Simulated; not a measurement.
Values are calculated unless marked as measured or tabulated.
Correlation energies from several functionals, in hartree. Species: Al2+ [Ne] 3s1; F2+ [He] 2s2 2p3; Ba [Xe] 6s2. Level of theory: non-relativistic Kohn-Sham, r2SCAN, spin-polarised, spherical densities, point nucleus; meta-GGA in the generalised Kohn-Sham scheme (a radial shooting solver on a logarithmic mesh with Libxc functionals). Every spin shell is full or empty, so the densities are truly spherical. Functionals are evaluated on that one density, not self-consistently.

| functional | Al2+ | F2+ | Ba |
|---|---|---|---|
| PW92 | -0.87724 | -0.48664 | -5.3547 |
| VWN5 | -0.88175 | -0.48946 | -5.3772 |
| PZ | -0.87410 | -0.47847 | -5.3558 |
| Chachiyo | -0.86152 | -0.47062 | -5.2865 |
| PBE | -0.39296 | -0.19464 | -3.0097 |
| PBEsol | -0.46469 | -0.23497 | -3.4022 |
| P86 | -0.44174 | -0.21465 | -3.4227 |
| PW91 | -0.43491 | -0.21830 | -3.2496 |
| OP (B88) | -0.43160 | -0.22075 | -2.7445 |
| TPSS | -0.39437 | -0.20003 | -3.0124 |
| B95 | -0.46272 | -0.22214 | -3.6869 |
| Tao-Mo | -0.35511 | -0.16811 | -2.9106 |

Time and hardware: 3 timed runs behind this needed 0.15 to 0.36 s of wall time each, on one thread of Arm Neoverse N1. The hosts were shared, so the times are rough.
